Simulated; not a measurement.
Relaxation of cis-NiCl2(SeMe2)2 (C₄H₁₂Cl₂NiSe₂) with RKS PBE-D4/def2-SVP.

```sh
$ dft run in.yaml --threads 2 --pin off --events-out ev --progress --plain --max-ram 22528MiB --backend cuda --devices 0, --max-vram 18GiB
```

```yaml
crystal:
  periodic: [false, false, false]
  atoms:
    - {symbol: Ni, position_ang: [0.745440, 0.719010, -0.075240]}
    - {symbol: Cl, position_ang: [2.641110, 0.937070, 0.699330]}
    - {symbol: Cl, position_ang: [0.776260, 2.603000, -0.909850]}
    - {symbol: Se, position_ang: [-1.567960, 0.521200, -0.647730]}
    - {symbol: C, position_ang: [-1.328390, 0.321190, -2.564110]}
    - {symbol: C, position_ang: [-2.466300, 2.240420, -0.676520]}
    - {symbol: H, position_ang: [-0.733680, 1.161430, -2.921590]}
    - {symbol: H, position_ang: [-2.306650, 0.301980, -3.041440]}
    - {symbol: H, position_ang: [-0.806710, -0.617490, -2.743710]}
    - {symbol: H, position_ang: [-1.779930, 2.978570, -1.089140]}
    - {symbol: H, position_ang: [-3.368750, 2.153080, -1.278420]}
    - {symbol: H, position_ang: [-2.725320, 2.502180, 0.346890]}
    - {symbol: Se, position_ang: [0.741660, -1.574250, 0.591980]}
    - {symbol: C, position_ang: [0.347630, -1.201790, 2.458520]}
    - {symbol: C, position_ang: [2.516560, -2.313270, 0.844790]}
    - {symbol: H, position_ang: [1.097770, -0.507110, 2.835530]}
    - {symbol: H, position_ang: [0.366910, -2.136180, 3.016570]}
    - {symbol: H, position_ang: [-0.644630, -0.755610, 2.512220]}
    - {symbol: H, position_ang: [3.163230, -1.530010, 1.238310]}
    - {symbol: H, position_ang: [2.449100, -3.157900, 1.527420]}
    - {symbol: H, position_ang: [2.882650, -2.645530, -0.123810]}
basis:
  gaussian: {orbitals: def2-SVP}
hamiltonian: {xc: pbe, dispersion: d4}
scf: {lower_state_search: "off"}
output: {orbitals: {seedname: orbitals}}
relax: {f_tol: 0.03, max_steps: 70}
```

Run time 26 s (2 threads of AMD EPYC 7R13 on a shared host and a share (18 GiB) of an NVIDIA H100 80GB HBM3), peak host memory 0.94 GiB.

Positions (Å) and forces (eV/Å) at steps 1, 2, 3, 4, 5, 6, 7, 10, 13, 15 of 15:

```xyz
21
step=1 energy=-201060.9671 eV
Ni    0.745    0.719   -0.075   -1.573   -1.694    0.041
Cl    2.641    0.937    0.699    1.565    0.185    0.664
Cl    0.776    2.603   -0.910    0.023    1.553   -0.715
Se   -1.568    0.521   -0.648    0.362   -0.683    0.400
C    -1.328    0.321   -2.564   -0.193    0.150    0.157
C    -2.466    2.240   -0.677    0.284   -0.125   -0.081
H    -0.734    1.161   -2.922    0.390    0.452   -0.106
H    -2.307    0.302   -3.041   -0.550   -0.049   -0.316
H    -0.807   -0.617   -2.744    0.286   -0.482   -0.022
H    -1.780    2.979   -1.089    0.471    0.396   -0.183
H    -3.369    2.153   -1.278   -0.513   -0.146   -0.325
H    -2.725    2.502    0.347   -0.106    0.092    0.596
Se    0.742   -1.574    0.592   -0.713    0.257   -0.407
C     0.348   -1.202    2.459    0.177   -0.201   -0.140
C     2.517   -2.313    0.845   -0.139    0.306    0.041
H     1.098   -0.507    2.836    0.401    0.424    0.112
H     0.367   -2.136    3.017   -0.035   -0.530    0.372
H    -0.645   -0.756    2.512   -0.491    0.231   -0.039
H     3.163   -1.530    1.238    0.342    0.513    0.163
H     2.449   -3.158    1.527   -0.141   -0.493    0.366
H     2.883   -2.646   -0.124    0.152   -0.157   -0.578
21
step=2 energy=-201061.2363 eV
Ni    0.762    0.739   -0.078   -0.717   -0.773    0.027
Cl    2.733    0.979    0.736    0.195    0.025    0.145
Cl    0.803    2.698   -0.956   -0.003    0.207   -0.168
Se   -1.521    0.378   -0.619    0.252    0.576   -0.114
C    -1.320    0.277   -2.560    0.080   -0.058   -0.074
C    -2.354    2.146   -0.632   -0.262   -0.027    0.092
H    -0.698    1.137   -2.865    0.080    0.072    0.029
H    -2.306    0.290   -3.054   -0.144   -0.022   -0.006
H    -0.799   -0.669   -2.772    0.082   -0.125   -0.104
H    -1.631    2.879   -1.028    0.214   -0.021   -0.033
H    -3.267    2.085   -1.246   -0.139   -0.027   -0.048
H    -2.615    2.396    0.408   -0.033    0.029    0.159
Se    0.589   -1.540    0.564    0.566    0.295    0.110
C     0.300   -1.205    2.470   -0.053    0.098    0.035
C     2.412   -2.208    0.789   -0.010   -0.284   -0.057
H     1.075   -0.489    2.794    0.057    0.076   -0.018
H     0.348   -2.144    3.045   -0.010   -0.153    0.016
H    -0.701   -0.755    2.558   -0.135    0.076    0.095
H     3.053   -1.392    1.162   -0.043    0.216    0.006
H     2.373   -3.062    1.484   -0.018   -0.139    0.058
H     2.765   -2.542   -0.199    0.041   -0.040   -0.151
21
step=3 energy=-201061.3144 eV
Ni    0.734    0.713   -0.078   -0.415   -0.455    0.023
Cl    2.712    0.960    0.766    0.069    0.045    0.072
Cl    0.778    2.677   -0.991    0.041    0.082   -0.083
Se   -1.533    0.417   -0.652    0.212    0.035   -0.004
C    -1.313    0.292   -2.597    0.011    0.092   -0.059
C    -2.397    2.172   -0.633   -0.035    0.041   -0.031
H    -0.695    1.161   -2.896    0.012   -0.007    0.001
H    -2.303    0.294   -3.093   -0.014   -0.007    0.017
H    -0.779   -0.651   -2.810    0.007   -0.012    0.018
H    -1.660    2.896   -1.030    0.019    0.014    0.012
H    -3.318    2.113   -1.243   -0.006   -0.022    0.013
H    -2.645    2.412    0.417    0.013   -0.033    0.023
Se    0.628   -1.545    0.598    0.026    0.214    0.001
C     0.316   -1.196    2.504    0.086    0.023    0.051
C     2.441   -2.249    0.793    0.037   -0.028    0.032
H     1.102   -0.486    2.827   -0.010    0.009   -0.002
H     0.353   -2.143    3.077   -0.003   -0.017   -0.014
H    -0.683   -0.732    2.597   -0.009    0.004   -0.016
H     3.072   -1.420    1.167    0.014    0.022   -0.016
H     2.405   -3.113    1.484   -0.024   -0.008   -0.016
H     2.785   -2.571   -0.206   -0.031    0.010   -0.024
21
step=4 energy=-201061.3702 eV
Ni    0.668    0.645   -0.076   -0.170   -0.146    0.028
Cl    2.603    0.959    0.885   -0.049    0.041    0.001
Cl    0.776    2.568   -1.110    0.077   -0.019    0.022
Se   -1.549    0.377   -0.763    0.117    0.113   -0.039
C    -1.288    0.373   -2.709   -0.098   -0.098   -0.009
C    -2.414    2.143   -0.642    0.053   -0.169    0.048
H    -0.674    1.258   -2.955    0.048    0.046    0.030
H    -2.274    0.379   -3.211    0.001    0.019   -0.012
H    -0.745   -0.560   -2.951    0.004    0.032   -0.005
H    -1.686    2.887   -1.018    0.018   -0.001    0.000
H    -3.349    2.103   -1.230   -0.011    0.010   -0.011
H    -2.637    2.318    0.427    0.011   -0.002   -0.016
Se    0.572   -1.555    0.718    0.110    0.125   -0.002
C     0.395   -1.178    2.638   -0.017   -0.033   -0.033
C     2.408   -2.264    0.782   -0.168    0.051   -0.055
H     1.195   -0.462    2.901    0.029    0.026   -0.009
H     0.463   -2.125    3.207    0.017    0.008    0.018
H    -0.602   -0.719    2.779    0.029    0.004    0.013
H     3.063   -1.438    1.119   -0.003    0.002    0.009
H     2.408   -3.139    1.457    0.014   -0.012    0.007
H     2.668   -2.570   -0.249   -0.012    0.003    0.015
21
step=5 energy=-201061.3969 eV
Ni    0.597    0.582   -0.071    0.268    0.280    0.057
Cl    2.468    0.994    1.017   -0.110   -0.082   -0.044
Cl    0.850    2.479   -1.169   -0.163   -0.168    0.042
Se   -1.555    0.317   -0.868   -0.024    0.103   -0.120
C    -1.272    0.429   -2.813   -0.043   -0.037    0.035
C    -2.414    2.083   -0.639    0.119   -0.224    0.075
H    -0.633    1.319   -2.986   -0.016   -0.047    0.005
H    -2.251    0.484   -3.327    0.032    0.034    0.026
H    -0.743   -0.500   -3.106   -0.012    0.083    0.019
H    -1.679    2.841   -0.973   -0.011    0.003    0.004
H    -3.352    2.080   -1.226    0.020    0.037    0.008
H    -2.633    2.192    0.443    0.032   -0.001   -0.128
Se    0.503   -1.548    0.817    0.115   -0.071    0.163
C     0.472   -1.142    2.747   -0.050   -0.016   -0.056
C     2.345   -2.268    0.758   -0.229    0.100   -0.168
H     1.284   -0.408    2.930   -0.062   -0.045   -0.029
H     0.596   -2.081    3.322    0.016    0.042   -0.031
H    -0.522   -0.696    2.956    0.118   -0.019   -0.006
H     3.017   -1.447    1.075   -0.004   -0.029    0.005
H     2.382   -3.159    1.414    0.019    0.028   -0.016
H     2.539   -2.550   -0.299   -0.016    0.029    0.158
21
step=6 energy=-201061.4002 eV
Ni    0.565    0.551   -0.056    0.159    0.244    0.013
Cl    2.402    0.975    1.087   -0.089    0.108   -0.151
Cl    0.771    2.418   -1.212    0.225   -0.058    0.154
Se   -1.551    0.277   -0.922   -0.104    0.109   -0.162
C    -1.262    0.458   -2.864   -0.013   -0.071    0.020
C    -2.382    2.048   -0.644   -0.028   -0.215    0.101
H    -0.600    1.340   -2.998   -0.067   -0.087    0.006
H    -2.239    0.559   -3.377    0.031    0.017    0.057
H    -0.755   -0.471   -3.193   -0.018    0.079    0.017
H    -1.636    2.805   -0.952   -0.021   -0.025   -0.002
H    -3.317    2.081   -1.235    0.009    0.018    0.025
H    -2.603    2.127    0.441    0.019    0.003   -0.126
Se    0.458   -1.551    0.879    0.158   -0.068    0.188
C     0.509   -1.132    2.809   -0.042   -0.022   -0.046
C     2.305   -2.250    0.741   -0.230   -0.005   -0.134
H     1.320   -0.385    2.943   -0.108   -0.081   -0.020
H     0.674   -2.064    3.384    0.003    0.043   -0.054
H    -0.481   -0.698    3.062    0.132   -0.025   -0.027
H     2.979   -1.426    1.047   -0.010   -0.019    0.002
H     2.377   -3.148    1.385    0.019    0.023   -0.034
H     2.466   -2.516   -0.325   -0.025    0.031    0.175
21
step=7 energy=-201061.4271 eV
Ni    0.584    0.597   -0.040    0.032   -0.057   -0.030
Cl    2.427    1.011    1.065   -0.008    0.008    0.012
Cl    0.829    2.447   -1.179    0.002    0.030   -0.003
Se   -1.512    0.258   -0.963   -0.016   -0.107    0.070
C    -1.237    0.470   -2.892   -0.022    0.129   -0.001
C    -2.390    1.977   -0.639    0.032    0.214   -0.205
H    -0.570    1.346   -3.016   -0.016    0.008   -0.019
H    -2.222    0.602   -3.382    0.040   -0.014    0.001
H    -0.742   -0.449   -3.252   -0.004   -0.044   -0.001
H    -1.660    2.766   -0.920   -0.077   -0.079    0.025
H    -3.322    2.028   -1.236    0.025   -0.034    0.008
H    -2.627    2.039    0.436    0.013   -0.057    0.104
Se    0.432   -1.505    0.922   -0.100   -0.012   -0.027
C     0.530   -1.113    2.841    0.111   -0.011    0.024
C     2.230   -2.250    0.723    0.231    0.054    0.236
H     1.339   -0.367    2.967    0.025   -0.026    0.008
H     0.715   -2.053    3.397   -0.009    0.036   -0.011
H    -0.443   -0.677    3.131   -0.055   -0.005    0.002
H     2.948   -1.446    0.994   -0.095   -0.070   -0.036
H     2.330   -3.141    1.374   -0.061    0.038   -0.019
H     2.361   -2.541   -0.331   -0.048   -0.001   -0.137
21
step=10 energy=-201061.4384 eV
Ni    0.568    0.592   -0.025   -0.031   -0.021    0.000
Cl    2.423    0.999    1.063    0.004   -0.005   -0.004
Cl    0.804    2.465   -1.131   -0.007    0.011   -0.002
Se   -1.491    0.215   -1.031    0.030    0.024   -0.013
C    -1.177    0.536   -2.942    0.026   -0.004   -0.008
C    -2.431    1.900   -0.674    0.014    0.016    0.026
H    -0.543    1.443   -3.011   -0.019   -0.014    0.008
H    -2.155    0.650   -3.447    0.005   -0.001   -0.003
H    -0.640   -0.346   -3.338   -0.019    0.012    0.021
H    -1.732    2.717   -0.941   -0.008   -0.009   -0.007
H    -3.368    1.919   -1.261   -0.003    0.002   -0.006
H    -2.654    1.926    0.409   -0.001   -0.016   -0.016
Se    0.364   -1.469    1.017    0.044    0.012    0.036
C     0.628   -1.071    2.923   -0.019    0.036    0.002
C     2.128   -2.276    0.714    0.016    0.022   -0.053
H     1.485   -0.369    2.985   -0.023   -0.026   -0.012
H     0.804   -2.020    3.463    0.000    0.002    0.003
H    -0.298   -0.587    3.287    0.033   -0.026   -0.025
H     2.881   -1.501    0.960   -0.020   -0.012    0.006
H     2.218   -3.185    1.339   -0.003   -0.009    0.009
H     2.185   -2.540   -0.359   -0.018    0.004    0.039
21
step=13 energy=-201061.4394 eV
Ni    0.563    0.601   -0.015    0.003   -0.003    0.006
Cl    2.441    0.987    1.041    0.004   -0.009    0.004
Cl    0.788    2.495   -1.090   -0.033   -0.011   -0.010
Se   -1.483    0.215   -1.035    0.007    0.004    0.012
C    -1.149    0.542   -2.940   -0.007    0.012    0.001
C    -2.450    1.885   -0.681   -0.002    0.016   -0.011
H    -0.528    1.458   -3.000    0.006    0.004   -0.002
H    -2.120    0.642   -3.460    0.003   -0.002   -0.002
H    -0.594   -0.333   -3.325    0.006   -0.004   -0.005
H    -1.753    2.712   -0.920   -0.005   -0.005    0.002
H    -3.372    1.903   -1.291    0.008   -0.001    0.004
H    -2.701    1.888    0.396    0.000    0.000   -0.001
Se    0.353   -1.454    1.037   -0.001    0.001   -0.012
C     0.653   -1.054    2.934    0.008   -0.005    0.002
C     2.097   -2.287    0.701    0.014   -0.008    0.017
H     1.518   -0.364    2.979    0.007    0.006    0.002
H     0.827   -2.003    3.476   -0.002    0.000    0.001
H    -0.262   -0.560    3.307   -0.010    0.006    0.008
H     2.865   -1.519    0.920   -0.006   -0.004   -0.004
H     2.191   -3.189    1.334   -0.001    0.004   -0.004
H     2.119   -2.565   -0.369    0.002   -0.002   -0.009
21
step=15 energy=-201061.4400 eV
Ni    0.557    0.604   -0.007    0.007    0.011   -0.002
Cl    2.460    0.971    1.014   -0.008   -0.007   -0.003
Cl    0.755    2.517   -1.057    0.003   -0.008    0.009
Se   -1.481    0.214   -1.038   -0.009    0.010   -0.001
C    -1.125    0.554   -2.937   -0.013   -0.003   -0.006
C    -2.470    1.873   -0.691   -0.013    0.000    0.001
H    -0.520    1.481   -2.986    0.003   -0.005    0.001
H    -2.090    0.638   -3.471    0.007   -0.002    0.004
H    -0.550   -0.310   -3.316    0.005    0.004   -0.003
H    -1.777    2.709   -0.913   -0.004   -0.007    0.004
H    -3.381    1.886   -1.319    0.012   -0.003    0.007
H    -2.742    1.866    0.381    0.003    0.005   -0.011
Se    0.344   -1.446    1.053    0.015    0.001   -0.005
C     0.678   -1.040    2.943    0.006   -0.004    0.000
C     2.074   -2.303    0.695   -0.001   -0.008    0.008
H     1.554   -0.363    2.974   -0.004    0.002   -0.002
H     0.844   -1.989    3.488   -0.002    0.000    0.000
H    -0.225   -0.530    3.327   -0.002    0.006    0.004
H     2.853   -1.542    0.898   -0.006   -0.003   -0.008
H     2.167   -3.201    1.334   -0.003    0.005   -0.003
H     2.076   -2.589   -0.373    0.006    0.004    0.005
```

The restricted singlet is unstable towards broken spin symmetry in Hartree–Fock (as tested in another run); at PBE-D4/def2-SVP this wasn't settled. At PBE-D4/def2-SVP a triplet of charge 0 lies 0.23 eV below the restricted singlet, each at its own geometry.
